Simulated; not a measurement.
Reactions of C4H11N (`CC(C)CN`).

Computed with an electronic-structure code on PBE0-D4/def2-TZVP structures; ΔE is electronic, products minus reactants. CCSD(T)/CBS adds triple-zeta CCSD(T) − MP2 to the extrapolated MP2 energy (def2 sets, frozen cores). This one scheme is used for every species. DFT in def2-TZVPP. For Ge, Se outer-core shells are correlated without core-valence functions, which leaves a few kJ/mol of doubt a bond. Scalar relativity is left out up to krypton. One conformer a species, not always the lowest.

```
                                                  reaction  CCSD(T)/CBS(def2) (kcal/mol)
              `CC(C)CN` + GeH₄ → `C[CH](C)[GeH3]` + CH₃NH₂                          -1.9
`CC(C)CN` + `[OH][AlH][Cl]` → `CC(C)[O][AlH][Cl]` + CH₃NH₂                          10.5
               `CC(C)CN` + `NC=[Se]` → `CNC=[Se]` + `CCCN`                             ?
                     `CC(C)CN` + `CBS` → `CBSCN` + propane                             ?
                           `CC(C)CN` + H₂ → `CC(C)C` + NH₃                         -23.0
         `CC(C)CN` + `O[SiH](F)S` → `CO[SiH](F)S` + `CCCN`                          15.8
                     `CC(C)CN` + CH₃NH₂ → `CNCN` + propane                           3.8
          `CC(C)CN` + `CN[SiH2]F` → `CN[SiH](C)F` + `CCCN`                         -10.3
```

Question: Fill in the missing values. (Estimate.)

Answer: Computed: `CC(C)CN` + `NC=[Se]` → `CNC=[Se]` + `CCCN`: +4.5 kcal/mol; `CC(C)CN` + `CBS` → `CBSCN` + propane: +1.0 kcal/mol.

Largest T1 diagnostic: 0.017, for `NC=[Se]`.

Wall times of runs on species here (2 to 16 atoms): PBE0-D4/def2-TZVPP single point (20 runs), 0.05 to 12 s each on 2 to 4 threads; PBE0-D4/def2-TZVP vibrational analysis (18 runs), 0.15 s to 12 min each on 2 to 4 threads, plus one NVIDIA H100 GPU for one of the runs. They ran on various AMD EPYC, Arm Neoverse and Intel Xeon processors (where recorded). Some hosts and some GPUs were shared, so the times are rough. The program was a development build.
